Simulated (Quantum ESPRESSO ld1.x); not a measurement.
The numbers below are computed, except where a source is named.
Task: The mean radii <r> (bohr) of the occupied orbitals of an atom or ion are listed with their occupations. Level of theory: Dirac Kohn-Sham, LDA (Slater exchange, Perdew-Zunger correlation), spin-unpolarised, spherical densities, point nucleus (ld1.x of Quantum ESPRESSO 7.5).

| orbital | occ. | <r> |
|---|---|---|
| 1s1/2 | 2 | 0.01364 |
| 2s1/2 | 2 | 0.05593 |
| 2p1/2 | 2 | 0.04525 |
| 2p3/2 | 4 | 0.05516 |
| 3s1/2 | 2 | 0.1372 |
| 3p1/2 | 2 | 0.1277 |

Name the element and its charge. Open shells, if any, fill j = l - 1/2 first.

Result: Z = 92, uranium, charge +78: U78+ in [Ne] 3s2 3p2. The 1s radius gives Z: for a bare nucleus <r> = (2 gamma + 1)/(2Z) with gamma = sqrt(1 - (Z/c)^2), 0.01349 bohr for Z = 92, and screening makes it slightly larger (0.01364 here). The occupations add up to 14, and the charge is Z minus that.

Cost: the calculation behind this needed 0.6 s on one thread (processor not recorded).
